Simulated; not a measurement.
Reactions of CH7FSSi2, SMILES `C[SiH2]S[SiH2]F`.

Isolated molecules relaxed with PBE0-D4/def2-TZVP; ΔE leaves out vibrations. CBS: MP2 limit from def2 TZ/QZ plus the TZ coupled-cluster correction, frozen cores. This one scheme is used for every species. def2 core potentials past Kr. For Br, Ge, Sn outer-core shells are correlated without core-valence functions, which leaves a few kJ/mol of doubt a bond. Scalar relativity is left out up to krypton. Each species was taken in one conformer, which may not be the lowest.

```json
{"reaction": "`C[SiH2]S[SiH2]F` + `C[CH2][GeH]([F])[Cl]` → `F[SiH2][GeH]([F])[Cl]` + `CCS[SiH2]C`", "HF/CBS(def2) (kJ/mol)": "123"}
{"reaction": "`C[SiH2]S[SiH2]F` + `C=C[SiH2][AlH2]` → `C[SiH2]S[SiH3]` + `C=C(F)[SiH2][AlH2]`", "HF/CBS(def2) (kJ/mol)": "221"}
{"reaction": "`C[SiH2]S[SiH2]F` + `F[CH]([SiH3])[SnH3]` → `F[SiH2][CH](F)[SnH3]` + `C[SiH2]S[SiH3]`", "HF/CBS(def2) (kJ/mol)": "3"}
{"reaction": "`C[SiH2]S[SiH2]F` + `OB(F)Br` → `COB(F)Br` + `F[SiH2]S[SiH3]`", "HF/CBS(def2) (kJ/mol)": "88"}
```

Task: Give the CCSD(T)/CBS values in the same order. (Best estimate.)

Result: Computed: 128, 217, 8, 103 kJ/mol.

Largest T1 diagnostic: 0.013, for `C=C(F)[SiH2][AlH2]`.

Wall-clock times of runs on species here: PBE0-D4/def2-TZVP vibrational analysis (7 runs), 33 s to 8.5 min each. They ran on 2 to 4 threads of AMD EPYC 9R45 or Arm Neoverse V1 (where recorded). Some shared hosts; development build.
